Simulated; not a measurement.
Reactions of C2H5BF2, SMILES `CCB(F)F`.

Program: an electronic-structure code. Geometries: PBE0-D4/def2-TZVP. ΔE: electronic, gas phase. CBS: MP2 limit from def2 TZ/QZ plus the TZ coupled-cluster correction, frozen cores. This one scheme is used for every species. DFT in def2-TZVPP. B3LYP here is the variant with VWN-RPA as its local correlation; programs differ in this. For As, Se outer-core shells are correlated without core-valence functions, which leaves a few kJ/mol of doubt a bond. Scalar relativity is left out up to krypton. Each species was taken in one conformer, which may not be the lowest.

| reaction | PBE-D4 (eV) | B3LYP-D4 (eV) | CCSD(T)/CBS(def2) (eV) |
| --- | --- | --- | --- |
| `CCB(F)F` + `CC` → `CCB(F)CC` + H–F | 1.59 | 1.68 | 1.58 |
| `CCB(F)F` + `N#CO` → `COC#N` + `CB(F)F` | 0.29 | 0.23 | 0.31 |
| `CCB(F)F` + H₂O → `OB(F)F` + `CC` | -1.22 | -1.30 | -1.22 |
| `CCB(F)F` + H–F → `FB(F)F` + `CC` | -1.30 | -1.40 | -1.32 |
| `CCB(F)F` + `[SiH3][AsH2]` → `CC[AsH][SiH3]` + `FBF` | 0.42 | 0.41 | 0.38 |
| `CCB(F)F` + `C=C` → `C=CCB(F)F` + CH₄ | -0.24 | -0.23 | -0.20 |
| `CCB(F)F` + `N=C(O)O` → `CN=C(O)O` + `CB(F)F` | 0.14 | 0.15 | 0.19 |
| `CCB(F)F` + `COC(=O)CC#N` → `N#CB(F)F` + `CCCC(=O)OC` | -0.01 | -0.04 | -0.10 |
| `CCB(F)F` + `CB(Cl)[SeH]` → `CCB(C)F` + `FB(Cl)[SeH]` | 0.31 | 0.32 | 0.37 |
| `CCB(F)F` + `BO` → `BOCC` + `FBF` | 0.82 | 0.78 | 0.83 |

Largest T1 diagnostic: 0.015, for `COC(=O)CC#N`.

Wall times of runs on species here (2 to 17 atoms): PBE-D4/def2-TZVPP single point (26 runs), 0.2 to 11 s each on 2 to 4 threads, plus one NVIDIA H100 GPU for 2 of the runs; PBE0-D4/def2-TZVP vibrational analysis (24 runs), 0.8 s to 3.4 min each on 2 to 4 threads, plus one NVIDIA H100 GPU for one of the runs. They ran on various AMD EPYC, Arm Neoverse and Intel Xeon processors (where recorded). Some hosts and some GPUs were shared, and the program was a development build.
